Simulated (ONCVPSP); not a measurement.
## Configuration tests for aluminium (ONCV)

```json
{
  "Element": "aluminium",
  "Generator": "ONCVPSP 4.0.1",
  "Type": "optimised norm-conserving Vanderbilt (ONCV)",
  "Functional": "PBE",
  "Relativity": "scalar-relativistic",
  "Frozen core": "[He]",
  "Valence charge": "11",
  "Reference configuration": "2s2 2p6 3s2 3p1",
  "Partial waves": "2s+3s: rc 1.25 bohr, ncon 4, nbas 7, qcut 9.9 1/bohr, 2 projectors; 2p+3p: rc 1.05 bohr, ncon 4, nbas 7, qcut 11.6 1/bohr, 2 projectors; d scattering state at 0.36 Ha: rc 1.20 bohr, ncon 4, nbas 7, qcut 6.8 1/bohr, 2 projectors, debl 2.3 Ha",
  "Local potential": "polynomial inside 0.95 bohr (lpopt 2, dvloc0 0 Ha)",
  "Core correction": "Teter function, fcfact 1.75, rcfact 1.1"
}
```

Energies are relative to the spin-unpolarised reference configuration 2s2 2p6 3s2 3p1; without spin polarisation the order of configurations can differ from experiment. Not all tests gave a result: 1 of 4 tests not solved or not reliable.

```
valence configuration  charge  ΔE all-electron (eV)  error AE − PS (meV)
      2s2 2p6 3s2 3p0      +1                 5.761                 +0.3
      2s2 2p6 3s1 3p0      +2                24.987                 -0.6
      2s2 2p5 3s2 3p1      +1                82.813                 +479
```

Levels in the configuration 2s2 2p5 3s2 3p1:

```json
{"level": "2s", "all-electron (eV)": "-134.522", "pseudo (eV)": "-134.489"}
{"level": "2p", "all-electron (eV)": "-96.757", "pseudo (eV)": "-95.678"}
{"level": "3s", "all-electron (eV)": "-18.227", "pseudo (eV)": "-18.234"}
{"level": "3p", "all-electron (eV)": "-11.537", "pseudo (eV)": "-11.496"}
```

The ONCVPSP run behind this took 2.7 s of wall time on one thread (processor not recorded).
